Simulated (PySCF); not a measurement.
Isomers of C5H15NSi2, mass 145.074 u with the commonest isotopes. Computed with PBE0/pcSseg-1 in PySCF (dipole) on a GFN2-xTB geometry, gas phase. One conformer each, none proved a minimum here; rigid rotors.

Question: Order these by rotational constant B, largest first.
A. `[CH3:1][NH:2][Si@@H:3]1[CH2:4][CH2:5][C@H:6]([CH3:7])[SiH2:8]1` with C1–N2–Si3–C4 170°, N2–Si3–C4–C5 -92°, Si3–C4–C5–C6 -50°, C4–C5–C6–C7 180°, C5–C6–Si8–Si3 -30°
B. `[CH3:1][NH:2][Si@@H:3]1[CH2:4][CH2:5][C@@H:6]([CH3:7])[SiH2:8]1` with C1–N2–Si3–C4 175°, N2–Si3–C4–C5 -144°, Si3–C4–C5–C6 53°, C4–C5–C6–C7 -178°, C5–C6–Si8–Si3 25°
C. `[CH3:1]/[CH:2]=[CH:3]/[CH2:4][SiH2:5][SiH2:6][NH:7][CH3:8]` with C2–C3–C4–Si5 -100°, C3–C4–Si5–Si6 61°, C4–Si5–Si6–N7 -174°, Si5–Si6–N7–C8 -54°
D. `[CH2:1]=[CH:2][N:3]([SiH3:4])[C@@H:5]([CH3:6])[CH2:7][SiH3:8]` with C1–C2–N3–Si4 5°, C2–N3–C5–C6 -67°, N3–C5–C7–Si8 52°
E. `[H]/[N:5]=[CH:4]/[C:2]([CH3:1])([CH3:3])[SiH2:6][CH2:7][SiH3:8]` with C1–C2–C4–N5 -28°, C1–C2–Si6–C7 53°, C2–Si6–C7–Si8 163°
F. `[CH3:1][CH2:2]/[CH:3]=[CH:4]\[SiH2:5][NH:6][SiH2:7][CH3:8]` with C1–C2–C3–C4 -120°, C3–C4–Si5–N6 -177°, C4–Si5–N6–Si7 176°, Si5–N6–Si7–C8 -174°

Answer: D (1021 MHz), A (894.8 MHz), B (853.4 MHz), E (734.0 MHz), C (643.7 MHz), F (423.3 MHz).

Question: Order these by dipole moment, smallest first.
A. `[CH3:1][NH:2][Si@@H:3]1[CH2:4][CH2:5][C@H:6]([CH3:7])[SiH2:8]1` with C1–N2–Si3–C4 170°, N2–Si3–C4–C5 -92°, Si3–C4–C5–C6 -50°, C4–C5–C6–C7 180°, C5–C6–Si8–Si3 -30°
B. `[CH3:1][CH:2]([CH3:3])[Si@@H:4]1[CH2:5][CH2:6][SiH2:7][NH:8]1` with C1–C2–Si4–C5 -70°, C2–Si4–C5–C6 -147°, Si4–C5–C6–Si7 37°, C5–C6–Si7–N8 -28°, C6–Si7–N8–Si4 7°
C. `[CH3:1][CH2:2]/[CH:3]=[CH:4]\[SiH2:5][NH:6][SiH2:7][CH3:8]` with C1–C2–C3–C4 -120°, C3–C4–Si5–N6 -177°, C4–Si5–N6–Si7 176°, Si5–N6–Si7–C8 -174°
D. `[CH3:1]/[CH:2]=[CH:3]/[CH2:4][SiH2:5][SiH2:6][NH:7][CH3:8]` with C2–C3–C4–Si5 -100°, C3–C4–Si5–Si6 61°, C4–Si5–Si6–N7 -174°, Si5–Si6–N7–C8 -54°

Answer: B (0.52 D), D (0.84 D), A (1.22 D), C (1.47 D).

Question: Order these by radius of gyration √(Σ m r²/M), smallest first.
A. `[CH3:1][NH:2][Si@@H:3]1[CH2:4][CH2:5][C@@H:6]([CH3:7])[SiH2:8]1` with C1–N2–Si3–C4 175°, N2–Si3–C4–C5 -144°, Si3–C4–C5–C6 53°, C4–C5–C6–C7 -178°, C5–C6–Si8–Si3 25°
B. `[CH3:1]/[CH:2]=[CH:3]/[CH2:4][SiH2:5][SiH2:6][NH:7][CH3:8]` with C2–C3–C4–Si5 -100°, C3–C4–Si5–Si6 61°, C4–Si5–Si6–N7 -174°, Si5–Si6–N7–C8 -54°
C. `[CH3:1][CH2:2]/[CH:3]=[CH:4]\[SiH2:5][NH:6][SiH2:7][CH3:8]` with C1–C2–C3–C4 -120°, C3–C4–Si5–N6 -177°, C4–Si5–N6–Si7 176°, Si5–N6–Si7–C8 -174°
D. `[CH3:1][NH:2][Si@@H:3]1[CH2:4][CH2:5][C@H:6]([CH3:7])[SiH2:8]1` with C1–N2–Si3–C4 170°, N2–Si3–C4–C5 -92°, Si3–C4–C5–C6 -50°, C4–C5–C6–C7 180°, C5–C6–Si8–Si3 -30°
E. `[H]/[N:5]=[CH:4]/[C:2]([CH3:1])([CH3:3])[SiH2:6][CH2:7][SiH3:8]` with C1–C2–C4–N5 -28°, C1–C2–Si6–C7 53°, C2–Si6–C7–Si8 163°
F. `[CH2:1]=[CH:2][N:3]([SiH3:4])[C@@H:5]([CH3:6])[CH2:7][SiH3:8]` with C1–C2–N3–Si4 5°, C2–N3–C5–C6 -67°, N3–C5–C7–Si8 52°

Answer: F (2.186 Å), D (2.225 Å), A (2.269 Å), E (2.403 Å), B (2.592 Å), C (2.956 Å).

```json
{"SMILES": "C/C=C/C[SiH2][SiH2]NC", "point group": "C1", "Ia (u·Å²)": "217.66", "Ib (u·Å²)": "785.07", "Ic (u·Å²)": "945.99", "κ": "-0.88", "μa (D)": "0.64", "μb (D)": "0.51", "μc (D)": "0.19"}
{"SMILES": "CN[Si@@H]1CC[C@H](C)[SiH2]1", "point group": "C1", "Ia (u·Å²)": "213.11", "Ib (u·Å²)": "564.80", "Ic (u·Å²)": "658.09", "κ": "-0.84", "μa (D)": "0.86", "μb (D)": "0.74", "μc (D)": "0.46"}
{"SMILES": "CC/C=C\\[SiH2]N[SiH2]C", "point group": "C1", "Ia (u·Å²)": "95.29", "Ib (u·Å²)": "1194.00", "Ic (u·Å²)": "1246.02", "κ": "-0.99", "μa (D)": "0.66", "μb (D)": "1.27", "μc (D)": "0.30"}
{"SMILES": "C=CN([SiH3])[C@@H](C)C[SiH3]", "point group": "C1", "Ia (u·Å²)": "336.00", "Ib (u·Å²)": "495.05", "Ic (u·Å²)": "555.27", "κ": "-0.63", "μa (D)": "0.63", "μb (D)": "1.30", "μc (D)": "0.49"}
{"SMILES": "CN[Si@@H]1CC[C@@H](C)[SiH2]1", "point group": "C1", "Ia (u·Å²)": "187.81", "Ib (u·Å²)": "592.22", "Ic (u·Å²)": "713.45", "κ": "-0.85", "μa (D)": "0.96", "μb (D)": "0.78", "μc (D)": "0.48"}
{"SMILES": "[H]/N=C/C(C)(C)[SiH2]C[SiH3]", "point group": "C1", "Ia (u·Å²)": "218.49", "Ib (u·Å²)": "688.51", "Ic (u·Å²)": "767.79", "κ": "-0.91", "μa (D)": "0.95", "μb (D)": "0.27", "μc (D)": "0.90"}
{"SMILES": "CC(C)[Si@@H]1CC[SiH2]N1", "point group": "C1", "Ia (u·Å²)": "188.72", "Ib (u·Å²)": "586.32", "Ic (u·Å²)": "642.87", "κ": "-0.92", "μa (D)": "0.46", "μb (D)": "0.21", "μc (D)": "0.14"}
```

Cost: 7 timed runs behind this (PBE0/pcSseg-1 NMR shielding; inputs of 23 atoms) needed 47 to 83 s of wall time each (median 76 s), on one thread of various Arm Neoverse and Intel Xeon processors (where recorded). Some hosts were shared, so the times are rough.
